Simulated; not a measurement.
Basis sets compared for Cu(CNMe)(OH) (C₂H₄CuNO). Total charge 0; singlet. Geometry PBE0-D4/def2-SVP. The program on 4 threads of Arm Neoverse V1 on a shared host; times are rough, and most runs start from earlier orbitals.

Cartesian coordinates in Å:
```
Cu 1.528 -0.183 1.521
C 0.206 0.010 0.309
N -0.641 0.127 -0.488
C -1.661 0.269 -1.442
H -2.482 0.872 -1.028
H -2.053 -0.719 -1.726
H -1.271 0.769 -2.341
O 2.795 -0.343 2.756
H 3.579 -0.801 2.438
```

Binding counts from free atoms (Cu doublet, C triplet, N quartet, H doublet, O triplet) in the same basis, without a counterpoise term.

```tsv
level	functions	energy (Eh)	HOMO (eV)	LUMO (eV)	binding per atom (eV)	wall time
PBE-D4/def2-SVP	107	-1848.2370	-4.20	-1.45	4.18	1.1 s
PBE-D4/def2-TZVP	193	-1848.7394	-4.80	-1.77	4.12	1.9 s
r2SCAN-D4/def2-TZVP	193	-1849.0926	-5.00	-1.59	3.99	3.8 s
PBE0-D4/def2-SVP	107	-1848.2342	-5.52	-0.61	3.99	1.4 s
PBE0-D4/def2-TZVP (with forces)	193	-1848.7249	-6.10	-0.87	3.94	3.7 s
```

(1) Estimate the rows for PBE-D4/def2-TZVPD, r2SCAN-D4/def2-TZVPD, PBE0-D4/def2-TZVPD.

Answers

(1) 
| level | functions | energy (Eh) | HOMO (eV) | LUMO (eV) | binding per atom (eV) | wall time |
| --- | --- | --- | --- | --- | --- | --- |
| PBE-D4/def2-TZVPD | 235 | -1848.7442 | -4.96 | -1.90 | 4.13 | 2.7 s |
| r2SCAN-D4/def2-TZVPD | 235 | -1849.0963 | -5.12 | -1.69 | 4.00 | 5.5 s |
| PBE0-D4/def2-TZVPD | 235 | -1848.7289 | -6.23 | -1.03 | 3.95 | 3.4 s |
